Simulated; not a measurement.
The numbers below are computed, except where a source is named.
Ra18+, configuration [Xe] 4f14 5d2.

Level of theory: scalar-relativistic Kohn-Sham, SCAN, spin-polarised, spherical densities, finite nucleus; open shells are filled with parallel spins first (spin-orbit coupling, left out, can overturn this in heavy ions); meta-GGA in the generalised Kohn-Sham scheme; Fermi nuclear charge, rms radius 5.7211 fm (a radial shooting solver on a logarithmic mesh with Libxc functionals).

Energy parts (Ry):
part                        energy
total                  -49713.2965
kinetic                 57448.6920
electron-nucleus      -123070.5378
Hartree                 16755.7811
exchange-correlation     -847.2318

Orbitals (lengths in bohr, moments of r in powers of bohr; r(90%) holds 90 % of the orbital's charge):
| orbital | occ. | eigenvalue (Ry) | <1/r> | r(90%) | <r> |
|---|---|---|---|---|---|
| 1s up | 1 | -7689.268 | 113.5 | 0.0268 | 0.01456 |
| 1s down | 1 | -7689.266 | 113.5 | 0.0268 | 0.01456 |
| 2s up | 1 | -1438.431 | 26.75 | 0.0954 | 0.06117 |
| 2s down | 1 | -1438.406 | 26.75 | 0.0954 | 0.06117 |
| 2p up | 3 | -1216.615 | 22.83 | 0.0921 | 0.05638 |
| 2p down | 3 | -1216.589 | 22.83 | 0.0921 | 0.05638 |
| 3s up | 1 | -378.3811 | 9.900 | 0.231 | 0.1577 |
| 3s down | 1 | -378.3698 | 9.900 | 0.231 | 0.1577 |
| 3p up | 3 | -315.7555 | 8.784 | 0.241 | 0.1610 |
| 3p down | 3 | -315.7410 | 8.784 | 0.241 | 0.1609 |
| 3d up | 5 | -257.4928 | 8.183 | 0.226 | 0.1462 |
| 3d down | 5 | -257.4675 | 8.182 | 0.226 | 0.1462 |
| 4s up | 1 | -113.5276 | 4.304 | 0.490 | 0.3429 |
| 4s down | 1 | -113.4845 | 4.303 | 0.490 | 0.3429 |
| 4p up | 3 | -92.88452 | 3.834 | 0.530 | 0.3669 |
| 4p down | 3 | -92.84308 | 3.834 | 0.530 | 0.3668 |
| 4d up | 5 | -70.73552 | 3.466 | 0.565 | 0.3816 |
| 4d down | 5 | -70.68391 | 3.467 | 0.564 | 0.3814 |
| 4f up | 7 | -46.89505 | 3.121 | 0.593 | 0.3816 |
| 4f down | 7 | -46.83650 | 3.124 | 0.592 | 0.3811 |
| 5s up | 1 | -43.34639 | 1.969 | 0.987 | 0.7048 |
| 5s down | 1 | -43.09344 | 1.974 | 0.986 | 0.7036 |
| 5p up | 3 | -36.67784 | 1.756 | 1.09 | 0.7723 |
| 5p down | 3 | -36.40034 | 1.760 | 1.08 | 0.7706 |
| 5d up | 2 | -28.96084 | 1.542 | 1.22 | 0.8597 |

The highest occupied level is 5d up at -394.03 eV. The spin density at the nucleus is -20.25 e/bohr^3 (1s -1.53, 2s -2.16, 3s -0.25, 4s 12.34, 5s -28.65). The density falls to 0.001 e/bohr^3 at r = 1.84 bohr. The electron density at the nucleus is 4.846e+06 e/bohr^3 (large components only). Summed over all electrons, <r^2> = 12.51 bohr^2, which gives a Langevin (diamagnetic) susceptibility term of -9.9 x 10^-6 cm^3/mol. For comparison, the ionisation energy in NIST's Atomic Spectra Database is 409 eV (theoretical). In exact Kohn-Sham theory the highest level is minus the ionisation energy, but local and semilocal functionals leave it too shallow, through self-interaction and a potential that decays too fast; potentials with the right tail come closer.

Empty levels of this run are not shown, since the potential may be unsettled where no density lies.

Cost: the run behind this took 0.25 s (wall time) on one thread (processor not recorded).
